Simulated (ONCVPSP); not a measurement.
# LDA (Perdew-Wang 92) ONCV dataset for Bi (Z = 83), scalar-relativistic all-electron reference.

- Element: bismuth
- Generator: ONCVPSP 4.0.1
- Type: optimised norm-conserving Vanderbilt (ONCV)
- Functional: LDA (Perdew-Wang 92)
- Relativity: scalar-relativistic
- Frozen core: [Xe] 4f14
- Valence charge: 15
- Reference configuration: 5d10 6s2 6p2.5 (charge +0.5)
- Partial waves: 6s: rc 1.55 bohr, ncon 4, nbas 9, qcut 3.8 1/bohr, 2 projectors, debl 2.3 Ha; 6p: rc 2.65 bohr, ncon 3, nbas 8, qcut 3.2 1/bohr, 2 projectors, debl 3.8 Ha; 5d: rc 1.40 bohr, ncon 5, nbas 10, qcut 9.5 1/bohr, 2 projectors, debl 3.4 Ha
- Local potential: polynomial inside 0.95 bohr (lpopt 3, dvloc0 1 Ha)
- Core correction: Teter function, fcfact 2.5, rcfact 1.1

(1) Is a potential produced?

Answers

(1) No. ONCVPSP 4.0.1 stopped with "optimize: ERROR ps0norm > uunorm, code will stop": the continuity conditions at rc already need more norm inside rc than the all-electron wave has, so norm conservation cannot be met. It happened in the s channel.

Run time: the ONCVPSP run behind this lasted 0.27 s of wall time on one thread (processor not recorded).
